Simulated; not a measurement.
Species: Lr37+. Configuration: [Kr] 4d10 4f14 5s2 5p4 (the NIST ground configuration).

Method: Dirac Kohn-Sham, LB94 model potential, spin-unpolarised, spherical densities, finite nucleus; open shells fill j = l - 1/2 first; Fermi nuclear charge, rms radius 5.95 fm (estimated from 0.836 A^(1/3) + 0.57 fm); computed with a radial shooting solver on a logarithmic mesh with Libxc functionals.

Energy parts (eV):
kinetic: 1336312.90
electron-nucleus: -2612736.08
Hartree: 282547.72
(The LB94 potential has no energy functional, so no total or exchange-correlation energy is given.)

Orbitals (lengths in bohr, moments of r in powers of bohr; <r^-3> diverges for s and p1/2):
orbital  occ.  eigenvalue (eV)      <r^2>  <r^-3>  small-component weight
1s1/2       2        -154970.7  0.0001866       -                1.67e-01
2s1/2       2        -31312.53   0.002689       -                4.04e-02
2p1/2       2        -30437.55   0.001790       -                4.08e-02
2p3/2       4        -23555.91   0.002940   54030                3.26e-02
3s1/2       2        -9091.022    0.01749       -                1.41e-02
3p1/2       2        -8672.962    0.01545       -                1.41e-02
3p3/2       4        -7036.927    0.02138   14150                1.17e-02
3d3/2       4        -6374.390    0.01579    2553                1.16e-02
3d5/2       6        -6066.888    0.01733    1820                1.11e-02
4s1/2       2        -3319.786    0.07855       -                5.41e-03
4p1/2       2        -3121.674    0.07679       -                5.34e-03
4p3/2       4        -2664.172     0.1007    4043                4.41e-03
4d3/2       4        -2349.733    0.09640   709.6                4.21e-03
4d5/2       6        -2268.740     0.1033   490.4                4.01e-03
4f5/2       6        -1857.816    0.08929   132.0                3.70e-03
4f7/2       8        -1834.178    0.09227   121.6                3.61e-03
5s1/2       2        -1607.166     0.2792       -                2.26e-03
5p1/2       2        -1518.299     0.2870       -                2.19e-03
5p3/2       2        -1365.247     0.3543    1404                1.90e-03

The highest occupied level is 5p3/2 at -1365.2 eV. The density falls to 0.001 e/bohr^3 at r = 1.23 bohr.

Time and hardware: the run behind this took 0.18 s (wall time) on one thread (processor not recorded).
